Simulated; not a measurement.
`[OH][Mg][Cl]` + `C[CH2][In]([Cl])[CH](C)C` → `C[CH](C)[Mg][Cl]` + `C[CH2][In]([OH])[Cl]`  (redistribution)

Calculated with an electronic-structure code (gas phase, PBE0-D4/def2-TZVP geometries, no zero-point term in ΔE). CCSD(T)/CBS is the MP2 limit (def2-TZVPP, def2-QZVPP) plus CCSD(T) − MP2 in def2-TZVPP, frozen cores. Functionals use def2-TZVPP. B3LYP here is the variant with VWN-RPA as its local correlation; programs differ in this. HSE06 is defined as in plane-wave codes. Elements past krypton have def2 core potentials. For In, Mg outer-core shells are correlated without core-valence functions, which leaves a few kJ/mol of doubt a bond. One conformer a species, not always the lowest.

| level | ΔE (kJ/mol) | difference from CCSD(T)/CBS |
| --- | --- | --- |
| B97M-V | 90.3 | -13.3 |
| HSE06-D4 | 96.6 | -7.0 |
| PBE | 83.8 | -19.8 |
| BLYP | 83.5 | -20.1 |
| r2SCAN | 100.3 | -3.3 |
| PBE0 | 92.8 | -10.8 |
| B3LYP | 91.8 | -11.8 |
| BHLYP | 99.3 | -4.3 |
| SCS-MP2/def2-TZVPP | 104.8 | 1.2 |
| CCSD/def2-TZVPP | 102.7 | -0.9 |
| CCSD(T)/CBS | 103.6 | 0 |

Largest T1 diagnostic among the species: 0.014.

From BLYP to BHLYP (50 % exact exchange), in def2-TZVPP and without D4, ΔE moves by +15.8 kJ/mol. Leaving LDA and LC-ωPBE aside and taking each functional with its dispersion term where it has one, the values, not all of them listed here, spread over 18.2 kJ/mol, from PBE-D4 to BHLYP-D4. LDA lies +9.9 kJ/mol from PBE without D4. At CCSD(T), def2-SVP lies +3.2 kJ/mol from the extrapolated value and def2-TZVPP −3.3 kJ/mol.

CCSD(T)/CBS has its own doubt, a few kJ/mol and more with outer-core shells, so smaller differences from it don't rank the levels.

Wall times of runs on species here (4 to 19 atoms): PBE-D4/def2-TZVPP single point (4 runs), 0.6 to 18 s each on 2 to 4 threads, plus one NVIDIA H100 GPU for one of the runs; PBE0-D4/def2-TZVP vibrational analysis (3 runs), 8.5 s to 3.3 min each on 4 threads. They ran on various AMD EPYC and Arm Neoverse processors (where recorded). Some hosts and some GPUs were shared with other jobs. The program was a development build.
